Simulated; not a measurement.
Species: the fermium ion Fm3+. Configuration: [Rn] 5f8 6d2 7p1 (not the ground configuration).

All-electron calculation, scalar-relativistic Kohn-Sham, PBE, spin-polarised, spherical densities, finite nucleus; open shells are filled with parallel spins first (spin-orbit coupling, left out, can overturn this in heavy ions); Fermi nuclear charge, rms radius 5.89 fm (estimated from 0.836 A^(1/3) + 0.57 fm). Program: a radial shooting solver on a logarithmic mesh with Libxc functionals.

Energy parts (eV):
| part | energy |
|---|---|
| total | -943940.84 |
| kinetic | 1153341.39 |
| electron-nucleus | -2424561.01 |
| Hartree | 342199.35 |
| exchange-correlation | -14920.58 |

Orbitals (lengths in bohr, moments of r in powers of bohr):
orbital,occ.,eigenvalue (eV),<r^2>
1s up,1,-142612.1,0.0002050
1s down,1,-142612.1,0.0002050
2s up,1,-27602.03,0.003027
2s down,1,-27601.93,0.003027
2p up,3,-22199.97,0.002844
2p down,3,-22199.87,0.002844
3s up,1,-7191.186,0.01943
3s down,1,-7190.152,0.01943
3p up,3,-5719.653,0.02161
3p down,3,-5718.548,0.02161
3d up,5,-4602.453,0.01815
3d down,5,-4601.553,0.01814
4s up,1,-1957.141,0.08806
4s down,1,-1956.455,0.08807
4p up,3,-1477.942,0.1054
4p down,3,-1477.372,0.1053
4d up,5,-1052.345,0.1139
4d down,5,-1051.697,0.1138
4f up,7,-622.2628,0.1077
4f down,7,-621.2474,0.1076
5s up,1,-491.7428,0.3585
5s down,1,-488.5775,0.3570
5p up,3,-337.8523,0.4611
5p down,3,-333.9071,0.4591
5d up,5,-191.2552,0.6126
5d down,5,-186.7846,0.6106
6s up,1,-106.5845,1.598
6s down,1,-102.4614,1.613
6p up,3,-66.8494,2.380
6p down,3,-63.3191,2.416
5f up,7,-55.3243,1.122
5f down,1,-50.7490,1.140
6d up,2,-32.1095,4.620
6d down,0,-29.2913,4.756
7p up,1,-21.3330,12.49

The highest occupied level is 7p up at -21.333 eV. The configuration is held as typed, so some empty levels lie below it. The electron density at the nucleus is 1.368e+07 e/bohr^3 (large components only). Spin moment in Bohr magnetons: 9.

Timing: the run behind this took 0.37 s on one thread (processor not recorded).
